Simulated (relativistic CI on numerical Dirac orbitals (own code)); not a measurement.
# Slater and spin-orbit integrals, Og LXXII

Computed by Dirac-Coulomb-Breit CI, KLI orbitals optimised for each configuration, model QED (radiative potential, 1s self-energy scaled to tabulated hydrogen-like ionisation energies up to Z = 110 and extrapolated), unscaled Slater integrals (own radial code, finite nucleus).

Slater integrals F^k, G^k are unscaled and averaged over j, outside the closed core [Ar] 3d10; ζ comes from projecting the Hamiltonian with its Breit term on Σ l·s of the shell.

- 4s2 4p6 4d10 4f: ζ(4f) = 141820 cm⁻¹; <r>(4f) = 0.2051, <r^2>(4f) = 0.04747 (bohr units).
- 4s2 4p6 4d9 4f2: ζ(4d) = 619780, F^2(4f,4f) = 523890, F^4(4f,4f) = 345270, F^6(4f,4f) = 253790, F^2(4d,4f) = 446690, F^4(4d,4f) = 288670, G^1(4d,4f) = 426570, G^3(4d,4f) = 302740, G^5(4d,4f) = 225080, ζ(4f) = 141150 cm⁻¹; <r>(4d) = 0.2244, <r^2>(4d) = 0.05785, <r>(4f) = 0.2053, <r^2>(4f) = 0.04757 (bohr units).
- 4s2 4p5 4d10 4f2: ζ(4p) = 6.4329e+06, F^2(4f,4f) = 523960, F^4(4f,4f) = 345310, F^6(4f,4f) = 253820, F^2(4p,4f) = 460080, G^2(4p,4f) = 354260, G^4(4p,4f) = 262210, ζ(4f) = 140870 cm⁻¹; <r>(4p) = 0.2183, <r^2>(4p) = 0.05469, <r>(4f) = 0.2053, <r^2>(4f) = 0.04756 (bohr units).

Averages of the first 10 configurations, taken without configuration mixing, which lowers the lowest level and can move excited configurations by several eV; other configurations of the list can lie among them:

```
     Configuration  Parity  States  Average energy above the lowest level (eV)
   4s2 4p6 4d10 4f     odd      14                                        36.1
   4s2 4p6 4d9 4f2    even     910                                       581.5
   4s2 4p6 4d10 5s    even       2                                       900.0
  4s2 4p5 4d10 4f2     odd     546                                      1491.6
  4s2 4p4 4d10 4f3     odd    5460                                      2949.4
   4s2 4p6 4d10 5p     odd       6                                      1361.2
 4s2 4p6 4d9 4f 5s     odd     280                                      1439.2
4s2 4p6 4d8 4f2 5s    even    8190                                      1983.8
   4s 4p6 4d10 4f2    even     182                                      2546.7
   4s2 4p6 4d9 5s2    even      10                                      2318.3
```

Cost: the calculation behind this took 1.1 s of wall time on one thread (processor not recorded).
